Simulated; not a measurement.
The numbers below are computed, except where a source is named.
Cm50+, 46 electrons, occupied as [Kr] 4d10. Code: a radial shooting solver on a logarithmic mesh with Libxc functionals. Model: Dirac Kohn-Sham, PBE, spin-unpolarised, spherical densities, point nucleus.

Unscreened Slater integrals over Kohn-Sham orbitals (cm^-1). Large and small components are both included.

| integral | value |
|---|---|
| F0(4d5/2,4d5/2) | 651530 |
| F2(4d5/2,4d5/2) | 330510 |
| F4(4d5/2,4d5/2) | 225080 |
| F0(4d5/2,4d3/2) | 660110 |
| F2(4d5/2,4d3/2) | 333730 |
| G2(4d5/2,4d3/2) | 330500 |
| G4(4d5/2,4d3/2) | 225200 |
| F0(4d5/2,4p3/2) | 645790 |
| F2(4d5/2,4p3/2) | 328220 |
| G1(4d5/2,4p3/2) | 402990 |
| G3(4d5/2,4p3/2) | 259360 |
| F0(4d5/2,4p1/2) | 677900 |
| G3(4d5/2,4p1/2) | 271100 |
| F0(4d3/2,4d3/2) | 669220 |
| F2(4d3/2,4d3/2) | 337890 |
| F0(4d3/2,4p3/2) | 653990 |
| F2(4d3/2,4p3/2) | 330430 |
| G1(4d3/2,4p3/2) | 397940 |
| G3(4d3/2,4p3/2) | 257240 |
| F0(4d3/2,4p1/2) | 687970 |
| G1(4d3/2,4p1/2) | 439940 |
| F0(4p3/2,4p3/2) | 642350 |
| F2(4p3/2,4p3/2) | 331720 |
| F0(4p3/2,4p1/2) | 672870 |
| G2(4p3/2,4p1/2) | 323900 |
| F0(4p1/2,4p1/2) | 711030 |

Time and hardware: the calculation behind this took 0.09 s on one thread (processor not recorded).
